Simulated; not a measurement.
The numbers below are computed, except where a source is named.
Pa14+, configuration [Xe] 4f14 5d9.

Level of theory: Dirac Kohn-Sham, exchange-only PBE, spin-unpolarised, spherical densities, finite nucleus; open shells fill j = l - 1/2 first; Fermi nuclear charge, rms radius 5.6995 fm (a radial shooting solver on a logarithmic mesh with Libxc functionals).

Energy parts (hartree):
| part | energy |
|---|---|
| total | -27227.4307 |
| kinetic | 33121.9401 |
| electron-nucleus | -69405.4590 |
| Hartree | 9511.6583 |
| exchange | -455.5701 |

Orbitals (lengths in bohr, moments of r in powers of bohr; <r^-3> diverges for s and p1/2; r(max) is where P^2 peaks; r(90%) holds 90 % of the orbital's charge):
orbital,occ.,eigenvalue (hartree),r(90%),r(max),<r^-3>,<r>,small-component weight
1s1/2,2,-4147.701,0.0257,0.008290,-,0.01388,1.24e-01
2s1/2,2,-778.4138,0.0909,0.04938,-,0.05750,2.92e-02
2p1/2,2,-751.3721,0.0788,0.03532,-,0.04660,2.94e-02
2p3/2,4,-618.1403,0.0922,0.04412,33960,0.05669,2.49e-02
3s1/2,2,-202.0549,0.221,0.1393,-,0.1496,1.00e-02
3p1/2,2,-189.6030,0.213,0.1290,-,0.1406,9.97e-03
3p3/2,4,-158.9906,0.238,0.1465,8385,0.1588,8.67e-03
3d3/2,4,-138.9227,0.213,0.1127,1490,0.1370,8.56e-03
3d5/2,6,-132.6724,0.220,0.1174,1154,0.1424,8.23e-03
4s1/2,2,-57.31134,0.466,0.3101,-,0.3256,3.62e-03
4p1/2,2,-51.68841,0.470,0.3061,-,0.3239,3.52e-03
4p3/2,4,-43.73569,0.520,0.3401,2202,0.3601,3.02e-03
4d3/2,4,-34.68281,0.529,0.3281,366.3,0.3572,2.81e-03
4d5/2,6,-33.21274,0.545,0.3379,276.3,0.3681,2.69e-03
4f5/2,6,-21.32901,0.556,0.2881,67.74,0.3581,2.35e-03
4f7/2,8,-20.94850,0.563,0.2924,63.51,0.3634,2.30e-03
5s1/2,2,-18.88622,0.951,0.6444,-,0.6752,1.18e-03
5p1/2,2,-16.69018,0.994,0.6628,-,0.7005,1.09e-03
5p3/2,4,-14.75808,1.09,0.7317,538.4,0.7720,9.32e-04
5d3/2,4,-11.45483,1.22,0.7860,77.50,0.8464,7.70e-04
5d5/2,5,-11.14703,1.25,0.8072,58.41,0.8683,7.38e-04

The highest occupied level is 5d5/2 at -303.33 eV. For comparison, the ionisation energy in NIST's Atomic Spectra Database is 316 eV (theoretical). In exact Kohn-Sham theory the highest level is minus the ionisation energy, but local and semilocal functionals leave it too shallow, through self-interaction and a potential that decays too fast; potentials with the right tail come closer. The density falls to 0.001 e/bohr^3 at r = 2.04 bohr. The electron density at the nucleus is 5.721e+06 e/bohr^3. Summed over all electrons, <r^2> = 17.46 bohr^2, which gives a Langevin (diamagnetic) susceptibility term of -13.8 x 10^-6 cm^3/mol.

Beside tabulated values, note that spin-unpolarised runs miss the spin-polarisation part of the exchange energy of open shells.

Run time: the calculation behind this took 0.16 s of wall time on one thread (processor not recorded).
